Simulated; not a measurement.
A nudged elastic band was laid between two geometries of F2H2Si + FH (7 atoms, charge 0, multiplicity 1).

Theory: RKS BLYP-D4/def2-SVP.

```json
{
  "movable images": "9",
  "climbing image": "yes",
  "spring": "5.0 eV/Å²",
  "optimiser": "quadratic models (default)",
  "start path": "through a guess of the saddle point",
  "force threshold": "0.05 eV/Å",
  "iteration limit": "60",
  "end points": "relaxed"
}
```

Initial state:

```xyz
7
Properties=species:S:1:pos:R:3
Si 0.284 0.135 0.051
H 0.732 0.361 1.447
F 1.594 -0.235 -0.845
H -0.438 1.241 -0.627
F -0.662 -1.226 0.007
F -2.176 0.225 1.475
H -2.039 -0.607 1.046
```

Final state:

```xyz
7
Properties=species:S:1:pos:R:3
Si -0.372 -0.298 -0.638
H -0.232 1.068 3.069
F 1.154 -0.741 -0.345
H -0.468 1.155 -0.870
F -0.898 -1.122 -1.926
F -1.275 -0.739 0.634
H -0.612 0.570 2.628
```

What changes between the two ends?

Bonds broken: Si1–H2, F6–H7. Bonds formed: Si1–F6, H2–H7. F2H2Si + FH becomes F3HSi + H2.

What energy profile does the band end with?

The run converged. The highest image is number 4 of 0 to 10, 108.7 kJ/mol above the first end and 221.1 kJ/mol above the last; the last end lies 112.4 kJ/mol below the first. Neighbouring images differ by up to 1.3 eV, so the band resolves the path poorly. A vibrational analysis at the climbing image gives one clearly imaginary mode, 938i cm⁻¹: a first-order saddle point. The orbitals stay closed-shell, which can raise the energy where a bond breaks towards radicals; this wasn't checked here.

| image | path coordinate (Å) | energy (kJ/mol) | Si1–H2 (Å) | F6–H7 (Å) | Si1–F6 (Å) |
| --- | --- | --- | --- | --- | --- |
| 0 | 0.00 | 0.0 | 1.48 | 0.95 | 2.84 |
| 1 | 0.70 | 9.5 | 1.49 | 0.94 | 2.79 |
| 2 | 1.41 | 17.3 | 1.49 | 0.94 | 2.76 |
| 3 | 2.11 | 35.0 | 1.52 | 0.96 | 2.46 |
| 4 | 2.81 | 108.7 | 1.70 | 1.20 | 1.93 |
| 5 | 3.64 | -20.1 | 2.27 | 1.79 | 1.66 |
| 6 | 4.46 | -96.4 | 2.90 | 2.17 | 1.62 |
| 7 | 5.29 | -111.6 | 3.58 | 2.66 | 1.62 |
| 8 | 6.11 | -112.7 | 4.05 | 2.47 | 1.62 |
| 9 | 6.94 | -112.5 | 4.16 | 2.45 | 1.62 |
| 10 | 7.77 | -112.4 | 3.95 | 2.48 | 1.62 |

What is the geometry of the highest image?


```xyz
7
Properties=species:S:1:pos:R:3
Si -0.242 0.000 -0.044
H 0.170 -0.009 1.606
F 1.380 -0.030 -0.300
H -0.650 1.178 -0.837
F -0.694 -1.474 -0.557
F -1.839 0.161 1.020
H -0.828 0.068 1.667
```

The band took 21 iterations and about 2.2 core-minutes.

The run took 2.2 min on 1 thread of AMD EPYC 9R45 96-Core Processor (Zen 5) (shared host), peak memory 0.17 GiB.
